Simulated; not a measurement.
The numbers below are computed, except where a source is named.
All-electron atom: At36+ in [Kr] 4d10 4f3 (the NIST ground configuration). Level of theory: scalar-relativistic Kohn-Sham, SCAN, spin-polarised, spherical densities, finite nucleus; open shells are filled with parallel spins first (spin-orbit coupling, left out, can overturn this in heavy ions); meta-GGA in the generalised Kohn-Sham scheme; Fermi nuclear charge, rms radius 5.5391 fm (a radial shooting solver on a logarithmic mesh with Libxc functionals).

Normalised radial functions P(r) = r R(r), r in bohr:

| r | 4d up | 4d down | 4f up |
|---|---|---|---|
| 0.00108 | 0.0001 | 0.0001 | 0.0000 |
| 0.00156 | 0.0001 | 0.0001 | 0.0000 |
| 0.002236 | 0.0004 | 0.0004 | 0.0000 |
| 0.003205 | 0.0010 | 0.0010 | 0.0000 |
| 0.004593 | 0.0025 | 0.0025 | 0.0000 |
| 0.006637 | 0.0066 | 0.0066 | 0.0001 |
| 0.009513 | 0.0168 | 0.0167 | 0.0002 |
| 0.01363 | 0.0417 | 0.0415 | 0.0009 |
| 0.01954 | 0.0993 | 0.0990 | 0.0032 |
| 0.02824 | 0.2259 | 0.2251 | 0.0113 |
| 0.04047 | 0.4577 | 0.4562 | 0.0366 |
| 0.05801 | 0.8026 | 0.7998 | 0.1092 |
| 0.08315 | 1.1252 | 1.1209 | 0.2901 |
| 0.1192 | 1.0483 | 1.0434 | 0.6596 |
| 0.1722 | 0.1492 | 0.1462 | 1.2327 |
| 0.2468 | -1.2316 | -1.2301 | 1.7381 |
| 0.3538 | -1.8849 | -1.8830 | 1.7222 |
| 0.5071 | -1.2328 | -1.2363 | 1.0634 |
| 0.7326 | -0.3296 | -0.3327 | 0.3277 |
| 1.05 | -0.0291 | -0.0296 | 0.0391 |

4d up: eigenvalue -1751.0 eV, 1 radial node at r = 0.179 bohr, <r> = 0.367 bohr, 90 % of the charge inside 0.536 bohr. 4d down: eigenvalue -1743.2 eV, 1 radial node at r = 0.179 bohr, <r> = 0.368 bohr, 90 % of the charge inside 0.537 bohr. 4f up: eigenvalue -1465.4 eV, 0 radial nodes, <r> = 0.346 bohr, 90 % of the charge inside 0.519 bohr.

Empty levels of this run are not shown, since the potential may be unsettled where no density lies.

Cost: the run behind this took 0.24 s on one thread (processor not recorded).
